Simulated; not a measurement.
Values are calculated unless marked as measured or tabulated.
All-electron atom: Cf5+ in [Rn] 5f7.

Level of theory: scalar-relativistic Kohn-Sham, BLYP, spin-polarised, spherical densities, finite nucleus; open shells are filled with parallel spins first (spin-orbit coupling, left out, can overturn this in heavy ions); Fermi nuclear charge, rms radius 5.84 fm (estimated from 0.836 A^(1/3) + 0.57 fm) (a radial shooting solver on a logarithmic mesh with Libxc functionals).

Energy parts (eV):
total: -895509.52
kinetic: 1082550.61
electron-nucleus: -2287856.66
Hartree: 324191.77
exchange-correlation: -14395.24

Orbitals (lengths in bohr, moments of r in powers of bohr; <r^-3> diverges for s and p1/2; r(90%) holds 90 % of the orbital's charge):
\begin{tabular}{lrrrrr}
orbital & occ. & eigenvalue (eV) & <r^4> & <r^-3> & r(90%) \\ \hline
1s up & 1 & -135562.4 & 1.389e-07 & - & 0.0231 \\
1s down & 1 & -135562.4 & 1.389e-07 & - & 0.0231 \\
2s up & 1 & -26036.37 & 0.00001840 & - & 0.0815 \\
2s down & 1 & -26036.34 & 0.00001840 & - & 0.0815 \\
2p up & 3 & -21136.79 & 0.00001794 & 62460 & 0.0809 \\
2p down & 3 & -21136.76 & 0.00001794 & 62460 & 0.0809 \\
3s up & 1 & -6755.252 & 0.0006471 & - & 0.198 \\
3s down & 1 & -6754.197 & 0.0006470 & - & 0.198 \\
3p up & 3 & -5414.768 & 0.0008121 & 15530 & 0.210 \\
3p down & 3 & -5413.650 & 0.0008120 & 15540 & 0.210 \\
3d up & 5 & -4360.619 & 0.0006330 & 1623 & 0.198 \\
3d down & 5 & -4359.737 & 0.0006328 & 1623 & 0.198 \\
4s up & 1 & -1831.603 & 0.01265 & - & 0.413 \\
4s down & 1 & -1830.928 & 0.01265 & - & 0.413 \\
4p up & 3 & -1394.651 & 0.01817 & 4225 & 0.453 \\
4p down & 3 & -1394.089 & 0.01816 & 4223 & 0.453 \\
4d up & 5 & -993.4468 & 0.02242 & 407.4 & 0.479 \\
4d down & 5 & -992.8170 & 0.02237 & 407.2 & 0.479 \\
4f up & 7 & -582.7690 & 0.02336 & 93.44 & 0.485 \\
4f down & 7 & -581.7614 & 0.02326 & 93.42 & 0.485 \\
5s up & 1 & -469.4600 & 0.2098 & - & 0.830 \\
5s down & 1 & -466.2154 & 0.2076 & - & 0.828 \\
5p up & 3 & -330.2192 & 0.3503 & 1074 & 0.945 \\
5p down & 3 & -326.1038 & 0.3469 & 1085 & 0.942 \\
5d up & 5 & -193.8789 & 0.6610 & 87.38 & 1.11 \\
5d down & 5 & -189.1521 & 0.6598 & 88.25 & 1.11 \\
5f up & 7 & -67.8745 & 2.847 & 11.68 & 1.60 \\
5f down & 0 & -63.2961 & 3.174 & 11.47 & 1.64 \\
6s up & 1 & -117.6114 & 4.207 & - & 1.76 \\
6s down & 1 & -113.7428 & 4.402 & - & 1.78 \\
6p up & 3 & -81.3525 & 9.038 & 203.4 & 2.13 \\
6p down & 3 & -78.5882 & 9.665 & 192.7 & 2.17 \\
\end{tabular}

The highest occupied level is 5f up at -67.875 eV. The spin density at the nucleus is -26.3 e/bohr^3 (1s 0.1, 2s -4.8, 3s -33.6, 4s 31.7, 5s -116.7, 6s 97.0). For comparison, the ionisation energy in NIST's Atomic Spectra Database is 75 eV (theoretical). In exact Kohn-Sham theory the highest level is minus the ionisation energy, but local and semilocal functionals leave it too shallow, through self-interaction and a potential that decays too fast; potentials with the right tail come closer. The density falls to 0.001 e/bohr^3 at r = 3.11 bohr. The electron density at the nucleus is 1.15e+07 e/bohr^3 (large components only).

Run time: the calculation behind this took 0.37 s of wall time on one thread (processor not recorded).
